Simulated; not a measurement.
`C=CC[Si](Cl)(Cl)CC=C` → 6 C• + 2 Cl• + 10 H• + Si•  (atomization)

Program: an electronic-structure code. Geometries: PBE0-D4/def2-TZVP. ΔE: electronic, gas phase. CCSD(T)/CBS is the MP2 limit (def2-TZVPP, def2-QZVPP) plus CCSD(T) − MP2 in def2-TZVPP, frozen cores. This one scheme is used for every species, atoms too. Functionals use def2-TZVPP. B3LYP here is the variant with VWN-RPA as its local correlation; programs differ in this. No spin–orbit coupling; open shells (•) take unrestricted orbitals. Spin–orbit coupling would lower the free atoms: a little for C, Cl, Si. Each species was taken in one conformer, which may not be the lowest.

```json
{"level": "PBE-D4", "ΔE (eV)": "82.19", "difference from CCSD(T)/CBS": "1.88"}
{"level": "ωB97X-V", "ΔE (eV)": "80.48", "difference from CCSD(T)/CBS": "0.17"}
{"level": "ωB97M-V", "ΔE (eV)": "80.69", "difference from CCSD(T)/CBS": "0.38"}
{"level": "B2PLYP", "ΔE (eV)": "79.40", "difference from CCSD(T)/CBS": "-0.91"}
{"level": "PBE", "ΔE (eV)": "81.56", "difference from CCSD(T)/CBS": "1.25"}
{"level": "r2SCAN", "ΔE (eV)": "80.58", "difference from CCSD(T)/CBS": "0.27"}
{"level": "B3LYP", "ΔE (eV)": "79.27", "difference from CCSD(T)/CBS": "-1.04"}
{"level": "MP2/def2-TZVPP", "ΔE (eV)": "79.89", "difference from CCSD(T)/CBS": "-0.42"}
{"level": "MP2/def2-QZVPP", "ΔE (eV)": "81.03", "difference from CCSD(T)/CBS": "0.72"}
{"level": "CCSD/CBS(def2)", "ΔE (eV)": "79.07", "difference from CCSD(T)/CBS": "-1.24"}
{"level": "CCSD(T)/CBS", "ΔE (eV)": "80.31", "difference from CCSD(T)/CBS": "0"}
```

Largest T1 diagnostic among the species: 0.012.

In def2-TZVPP, CCSD(T) changes the Hartree–Fock value by +17.99 eV (the triples alone add +1.24 eV) and MP2 changes it by +19.51 eV; breaking electron pairs costs correlation energy, which Hartree–Fock lacks. The D4 term adds +1.00 eV with B3LYP and +0.55 eV with PBE0; it sums over pairs of atoms, weighted by their polarisabilities, and B3LYP, whose exchange is more repulsive, gets the larger term. From PBE to PBE0 (25 % exact exchange), in def2-TZVPP and without D4, ΔE moves by −0.99 eV: exact exchange takes away binding that semilocal exchange gives to molecules.

For atomizations the MP2-based limit and the directly extrapolated one differ by several kJ/mol either way, and by 10 to 25 for some Ge, Se and Sn compounds, so smaller differences from it don't rank the levels.

Wall times of runs on species here (19 atoms): PBE-D4/def2-TZVPP single point, 3.9 s; PBE0-D4/def2-TZVPP single point, 4.2 s; MP2/def2-QZVPP single point, 6.5 s; wB97M-V/def2-TZVPP single point, 12 s; PBE0-D4/def2-TZVP relaxation, 41 s; CCSD(T)/def2-TZVPP single point, 67 s. They ran on one NVIDIA H100 GPU, with 6 threads (processor not recorded). Some GPUs were shared, so the times are rough. The program was a development build.
